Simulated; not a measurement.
Charge is removed step by step from the 2p level of the plutonium ion Pu76+, starting from [Ar]. Method: scalar-relativistic Kohn-Sham, PBEsol, spin-unpolarised, spherical densities, finite nucleus; Fermi nuclear charge, rms radius 5.8948 fm; computed with a radial shooting solver on a logarithmic mesh with Libxc functionals.

[
 {"removed (e)": "0", "E - E(0) (eV)": "0.000", "eigenvalue (eV)": "-25555", "E minus straight line (eV)": "0.000"},
 {"removed (e)": "0.25", "E - E(0) (eV)": "6394.0", "eigenvalue (eV)": "-25667", "E minus straight line (eV)": "-41.963"},
 {"removed (e)": "0.5", "E - E(0) (eV)": "12816.0", "eigenvalue (eV)": "-25779", "E minus straight line (eV)": "-55.974"},
 {"removed (e)": "0.75", "E - E(0) (eV)": "19266.0", "eigenvalue (eV)": "-25890", "E minus straight line (eV)": "-41.999"},
 {"removed (e)": "1", "E - E(0) (eV)": "25744", "eigenvalue (eV)": "-26002", "E minus straight line (eV)": "0.000"}
]

Removing the whole electron costs 25744 eV by Delta-SCF, against 25555 eV from minus the eigenvalue at the starting occupation. Slater's transition state (half an electron removed) gives 25779 eV. Integrating minus the eigenvalue over the occupation (Janak's theorem) gives 25779 eV. In this scalar-relativistic scheme the density is built from large components alone, so the theorem holds only approximately. The mean slope of the eigenvalue, de/dn, is 447 eV per electron.

Timing: 5 timed runs behind this took 0.08 s of wall time each, on one thread (processor not recorded).
